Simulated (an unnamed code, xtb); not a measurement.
PBE against PBE0 for C5H11Si (SMILES C=[C][Si](C)(C)C), multiplicity 2. Each level is taken at its own relaxed geometries (xtb for GFN2-xTB; the unnamed code for the rest; where no basis is named, def2-TZVP; DFT functionals carry a dispersion term only where D3 is named).

The structure compared is the lowest at PBE0 among those that both levels reach and that pass the checks made (modes over 15 cm⁻¹, clear bonding, no singlet with degenerate open orbitals and, where defined, T1 under 0.022 for singlets or 0.03 for open shells and <S²> within 0.1 of the pure value). Its geometry at PBE:

```xyz
17

C      2.0947     1.9757    -0.2889
C      1.3028     0.9379    -0.1764
Si    -0.1291    -0.1908     0.0186
C     -1.7303     0.7976     0.2162
C     -0.2406    -1.2732    -1.5212
C      0.1557    -1.2457     1.5553
H      1.7234     3.0138    -0.2555
H      3.1835     1.8845    -0.4237
H     -2.5885     0.1168     0.3323
H     -1.9166     1.4320    -0.6624
H     -1.6896     1.4469     1.1026
H     -1.0962    -1.9620    -1.4468
H     -0.3753    -0.6618    -2.4251
H      0.6708    -1.8739    -1.6512
H      0.2533    -0.6181     2.4529
H     -0.6894    -1.9336     1.7124
H      1.0716    -1.8463     1.4606
```
Charge 0, spin multiplicity 2.

| quantity | GFN2-xTB | PBE | PBE0 |
|---|---|---|---|
| mean C–C bond (Å) | 1.292 | 1.310 | ? |
| mean C–H bond (Å) | 1.086 | 1.100 | ? |
| mean C–Si bond (Å) | 1.893 | 1.874 | ? |
| highest mode (cm⁻¹) | 3051 | 3058 | ? |
| harmonic zero-point energy (kcal/mol) | 86.64 | 84.69 | ? |

Question: Estimate the withheld PBE0 values from the levels shown.

Answer: 
- mean C–C bond (Å), PBE0: 1.303
- mean C–H bond (Å), PBE0: 1.093
- mean C–Si bond (Å), PBE0: 1.864
- highest mode (cm⁻¹), PBE0: 3138
- harmonic zero-point energy (kcal/mol), PBE0: 87.28

PBE − PBE0: mean C–C bond (Å) +0.007; mean C–H bond (Å) +0.007; mean C–Si bond (Å) +0.010; highest mode (cm⁻¹) -80; harmonic zero-point energy (kcal/mol) -2.59.

The ab initio and DFT runs are unrestricted. Only some starts were tried; other isomers or loose complexes may lie lower. Modes are matched by rank, not by symmetry. 

PBE0 is itself an approximate functional, so these are differences between two approximations. Differences are taken before rounding.
Like structures have the same bonds, angles within 12° and torsions within 30°; open shells and d-metal species must also agree within 0.045 Å and 12 % in the top mode, and such a diatomic may not be both longer by over 0.015 Å and stiffer by over 3 % at one level, to screen out the grossest mismatches of electronic state.
GFN2-xTB: This xTB method has no spin polarisation; the multiplicity only sets the occupations.
Bonds are judged by distance (1.2 times the sum of covalent radii, 1.32 for bridging hydrogen, 1.5 where pieces are held stiffly; atoms across a flat four-ring of two O, N, S or halogen bridges, and doubly bridged s-block atoms, are not joined).
